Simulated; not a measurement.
## Cost against result

Saddle point of C2H7BS, singlet (C₂H₇BS ([CH3][B]([CH3])[SH]) → C₂H₅B ([CH2][B][CH3]) + H₂S (still joined by a long B–S bond); bonds formed: S2–H4; bonds broken: C3–H4; bonds weakened to dative contacts: B1–S2), PBE0-D4/def2-TZVP structure:

B1  (0.031, 0.044, -0.141)
S2  (0.533, -1.735, 0.853)
C3  (1.065, 1.015, 0.033)
H4  (0.506, -0.357, 1.339)
C5  (-1.452, -0.036, -0.619)
H6  (1.850, -1.654, 0.607)
H7  (0.910, 2.043, -0.289)
H8  (2.049, 0.833, 0.453)
H9  (-2.139, -0.345, 0.176)
H10  (-1.573, -0.752, -1.437)
H11  (-1.780, 0.943, -0.976)
(Å)

Barriers are electronic and count from the start structure reached by relaxing down the imaginary mode.

Program: an electronic-structure code. Basis: as named in each row. Cores are frozen in the correlated methods. B3LYP uses VWN-RPA correlation. Extrapolation: Hartree–Fock as exp(−7.88 √X), correlation as X^−2.97.

Times are rough, for one single point on 4 threads of a shared host (Arm Neoverse V1).

The estimate by CCSD(T) at an estimated basis limit (MP2 extrapolated from triple and quadruple zeta, plus CCSD(T) − MP2 in triple zeta) is 3.017 eV.

```csv
method,basis,time (s),barrier (eV),method less estimate
HF,STO-3G,under 1,5.181,2.164
PBE-D4,STO-3G,under 1,3.721,0.704
SPW92,def2-SVP,under 1,2.707,-0.310
B3LYP-D4,6-31G,under 1,3.421,0.405
PBE-D4,def2-SVP,under 1,2.793,-0.224
PBE0-D4,def2-SVP,under 1,3.040,0.023
SPW92,def2-TZVPP,1,2.629,-0.387
PBE-D4,def2-TZVPP,2,2.720,-0.297
BLYP-D4,def2-TZVPP,2,2.782,-0.235
BHLYP-D4,def2-TZVPP,2,3.246,0.229
B3LYP-D4,def2-TZVPP,2,2.972,-0.045
PBE0-D4,def2-TZVPP,2,2.952,-0.065
CAM-B3LYP-D4,def2-TZVPP,2,3.103,0.086
CCSD(T),def2-SVP,2,3.142,0.125
wB97M-V,def2-SVP,3,3.105,0.088
r2SCAN-D4,def2-TZVPP,3,2.888,-0.128
r2SCAN0-D4,def2-TZVPP,4,3.044,0.027
RPA on PBE,def2-TZVPP,4,2.976,-0.041
B2PLYP,def2-TZVPP,4,3.019,0.003
PBE-QIDH,def2-TZVPP,4,3.090,0.074
wB97X-V,def2-TZVPP,6,3.153,0.136
B97M-V,def2-TZVPP,6,3.004,-0.013
wB97M-V,def2-TZVPP,6,3.033,0.017
MP2,def2-QZVPP,16,2.989,-0.028
CCSD(T),def2-TZVPP,69,3.026,0.009
```

All methods are single points on the PBE0-D4 structures.

The T1 diagnostic stays at or below 0.013.

Labels in which every atom is bracketed show which atoms are joined, not bond orders.
